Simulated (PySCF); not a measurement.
Isomers of C5H2ClF3, one GFN2-xTB conformer each. Single-point energies are computed at PBE0/def2-SVPD (PySCF, gas phase, no added dispersion term), electronic only.

| SMILES | GFN2-xTB relative energy (kcal/mol) |
| --- | --- |
| FC(F)(F)/C=C1C=C/1Cl | 12.0 |
| C#C/C(Cl)=C/C(F)(F)F | 0.0 |

Question: What does PBE0/def2-SVPD give for the same structures?

Answer: 
```json
{"SMILES": "C#C/C(Cl)=C/C(F)(F)F", "PBE0/def2-SVPD E (Eh)": "-950.23365", "PBE0/def2-SVPD (kcal/mol)": "0.0", "GFN2-xTB (kcal/mol)": "0.0", "point group": "Cs"}
{"SMILES": "FC(F)(F)/C=C1C=C/1Cl", "PBE0/def2-SVPD E (Eh)": "-950.22585", "PBE0/def2-SVPD (kcal/mol)": "4.9", "GFN2-xTB (kcal/mol)": "12.0", "point group": "Cs"}
```

Both levels put the same isomer lowest. As drawn, the lower has a C≡C bond, which the higher lacks; the higher has a three-membered ring, which the lower lacks.

Question: Which frontier levels, dipoles and rotational constants go with these structures?

Answer: 
| SMILES | HOMO (eV, PBE0/def2-SVPD) | LUMO (eV) | dipole (D) | A, B, C (MHz) |
| --- | --- | --- | --- | --- |
| C#C/C(Cl)=C/C(F)(F)F | -8.04 | -2.25 | 3.26 | 2427, 896.1, 738.4 |
| FC(F)(F)/C=C1C=C/1Cl | -7.10 | -1.40 | 4.60 | 2637, 789.6, 679.2 |

Question: As an exercise, what shares would exp(−E/RT) give at 2000 K from these electronic energies alone (no entropy, no degeneracies)?

Answer: RT = 3.974 kcal/mol: C#C/C(Cl)=C/C(F)(F)F 77.4 %, FC(F)(F)/C=C1C=C/1Cl 22.6 %.

Of two timed runs behind this (TDDFT PBE0/def2-SVPD; inputs of 11 atoms), the shorter took 35 s of wall time and the longer 47 s, on one thread of Arm Neoverse V2 (where recorded). Some hosts were shared with other jobs, which can slow a run.
